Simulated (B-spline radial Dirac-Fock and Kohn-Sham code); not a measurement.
## Scattering functions of Po³⁸⁺

System: Po³⁸⁺, configuration 1s2 2s2 2p6 3s2 3p6 3d10 4s2 4p6 4d10.

Input of the calculation (task.json; shells as n, l, electrons):

```json
{"items": [{
  "Z": 84,
  "q": 38,
  "cfg": [[1, 0, 2], [2, 0, 2], [2, 1, 6], [3, 0, 2], [3, 1, 6], [3, 2, 10], [4, 0, 2], [4, 1, 6], [4, 2, 10]],
  "A": 209,
  "rrms": 5.5628,
  "do": ["scatter"],
  "s": [0.0, 0.03, 0.04, 0.05, 0.06, 0.07, 0.09, 0.11, 0.13, 0.16, 0.2, 0.25, 0.3, 0.37, 0.46, 0.56, 0.69, 0.84, 1.04, 1.27, 1.56, 1.92, 2.36],
  "pz": [0, 0.1, 0.14, 0.21, 0.3, 0.44, 0.64, 0.93, 1.3, 1.9, 2.8, 4.1, 5.9, 8.6, 12.0, 18.0, 26.0, 38.0, 55.0, 80.0, 120.0],
  "hv_scatter": [10000, 17479.3, 20000, 30000, 100000, 200000, 500000, 1000000]
}]}
```

Command: `python xray_run.py task.json out`

Calculated with a radial finite-basis atomic code, using Dirac-Fock densities. f₀ is the Fourier transform of the spherical electron density, S the Waller-Hartree incoherent function, and s = sin θ/λ.

| s (Å⁻¹) | f₀ | S |
| --- | --- | --- |
| 0 | 46.000 | 0.000 |
| 0.03 | 45.978 | 0.018 |
| 0.04 | 45.961 | 0.031 |
| 0.05 | 45.940 | 0.049 |
| 0.06 | 45.913 | 0.071 |
| 0.07 | 45.882 | 0.096 |
| 0.09 | 45.805 | 0.158 |
| 0.11 | 45.710 | 0.236 |
| 0.13 | 45.595 | 0.328 |
| 0.16 | 45.389 | 0.494 |
| 0.2 | 45.051 | 0.764 |
| 0.25 | 44.530 | 1.176 |
| 0.3 | 43.907 | 1.663 |
| 0.37 | 42.877 | 2.454 |
| 0.46 | 41.316 | 3.620 |
| 0.56 | 39.334 | 5.050 |
| 0.69 | 36.497 | 7.012 |
| 0.84 | 33.075 | 9.287 |
| 1.04 | 28.659 | 12.183 |
| 1.27 | 24.252 | 15.259 |
| 1.56 | 20.064 | 18.782 |
| 1.92 | 16.713 | 22.597 |
| 2.36 | 14.137 | 26.308 |

f₀ starts at the number of electrons, 46, and has fallen to half at s ≈ 1.36 Å⁻¹. The sum of ⟨r²⟩ over the electrons is 3.274 bohr².
